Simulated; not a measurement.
`O=C=[N][GeH2]`, charge 0, multiplicity 2.

**Question.** Give a relaxed structure at PBE0-D4/def2-TZVP. (Estimate.)

**Answer.** The calculation gave: 
Cartesian coordinates in Å:
```
O 2.393 -0.551 1.339
C 1.487 -0.263 0.664
N 0.597 0.078 -0.064
Ge -1.154 -0.200 -0.525
H -1.303 0.400 -1.938
H -2.020 0.536 0.523
```

Wall time of a run on this molecule: PBE0-D4/def2-TZVP vibrational analysis, 65 s. It ran on 4 threads of Arm Neoverse V1. Shared host; development build.
